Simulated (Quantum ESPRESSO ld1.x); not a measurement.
The numbers below are computed, except where a source is named.
Fr, configuration [Rn] 7s1. Code: ld1.x of Quantum ESPRESSO 7.5. Model: Dirac Kohn-Sham, LDA (Slater exchange, VWN5 correlation), spin-unpolarised, spherical densities, point nucleus.

Spin-orbit splittings of the eigenvalues, e(l+1/2) - e(l-1/2), with zeta = 2 splitting/(2l+1) and mean radii in bohr:

| shell | occ. | splitting (eV) | zeta (eV) | <r> j=l-1/2 | <r> j=l+1/2 |
|---|---|---|---|---|---|
| 2p | 6 | 2907 | 1938 | 0.05012 | 0.05968 |
| 3p | 6 | 659.6 | 439.7 | 0.1507 | 0.1680 |
| 3d | 10 | 137.5 | 55.00 | 0.1453 | 0.1505 |
| 4p | 6 | 167.1 | 111.4 | 0.3496 | 0.3853 |
| 4d | 10 | 31.08 | 12.43 | 0.3852 | 0.3962 |
| 4f | 14 | 7.623 | 2.178 | 0.3945 | 0.4002 |
| 5p | 6 | 36.07 | 24.05 | 0.7886 | 0.8721 |
| 5d | 10 | 4.992 | 1.997 | 1.017 | 1.050 |
| 6p | 6 | 4.623 | 3.082 | 2.052 | 2.356 |
| 6d | 0 | 0.08274 | 0.03310 | 6.283 | 6.786 |
| 7p | 0 | 0.2357 | 0.1572 | 7.487 | 8.477 |

Run time: the run behind this took 2 s (wall time) on one thread (processor not recorded).
